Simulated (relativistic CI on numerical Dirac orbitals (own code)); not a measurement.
Radial Dirac CI calculation of Fr⁶⁺: levels, rates and radial parameters.

Command:

```sh
python run_levels.py task.json out
```

Input:

```
atom Fr  Z=87  charge=6  electrons=81
nucleus A=223  rms_radius_fm=5.6951
hamiltonian dirac-coulomb  breit=on  qed=on  c_scale=1
orbitals kli  potential=per-configuration
slater_scale 1
correlation none
mixing on
configurations
  [Xe] 4f14 5d10 6s2 6p
  [Xe] 4f14 5d10 6s 6p2
  [Xe] 4f14 5d10 6s2 6d
  [Xe] 4f14 5d10 6p3
  [Xe] 4f14 5d10 5f 6s2
  [Xe] 4f14 5d10 6s 6p 6d
  [Xe] 4f14 5d10 6s2 6f
  [Xe] 4f14 5d10 6s2 7s
  [Xe] 4f14 5d10 6s2 7p
  [Xe] 4f14 5d10 6s2 6g
  [Xe] 4f14 5d10 5f2 6p
  [Xe] 4f14 5d10 6s 6p 6f
  [Xe] 4f14 5d10 5f 6s 6p
  [Xe] 4f14 5d10 6p 6d2
  [Xe] 4f14 5d10 6s2 7d
  [Xe] 4f14 5d10 5f2 6s
  [Xe] 4f14 5d10 5f 6p2
  [Xe] 4f14 5d10 6s2 8s
  [Xe] 4f14 5d10 6s 6p 6g
  [Xe] 4f14 5d9 5f 6s2 6p
  [Xe] 4f14 5d10 5f 6s 6d
  [Xe] 4f14 5d10 6s 6p 7s
  [Xe] 4f14 5d10 6p2 6d
  [Xe] 4f14 5d10 5g 6s2
  [Xe] 4f14 5d10 6s2 8p
  [Xe] 4f14 5d10 6s 6d2
  [Xe] 4f14 5d10 6s 6p 7p
  [Xe] 4f14 5d10 6s2 8d
  [Xe] 4f14 5d9 6s2 6p2
  [Xe] 4f14 5d10 6p2 6f
  [Xe] 4f14 5d10 6s 6p 8s
  [Xe] 4f14 5d10 6s 6f 7s
  [Xe] 4f14 5d10 6p 7s2
  [Xe] 4f14 5d10 6s 7s2
  [Xe] 4f14 5d9 6s2 7s2
end
```

Hardware: one thread of Intel Xeon Platinum 8259CL, on a shared host. Rates were computed among at most 60 levels.

Task: How large is the problem, and how long does it take?

Result: 597 determinants at the lowest M give 597 levels; 315 SCF iterations in all; about 7.9 s of CPU and 0.11 GiB at the peak.
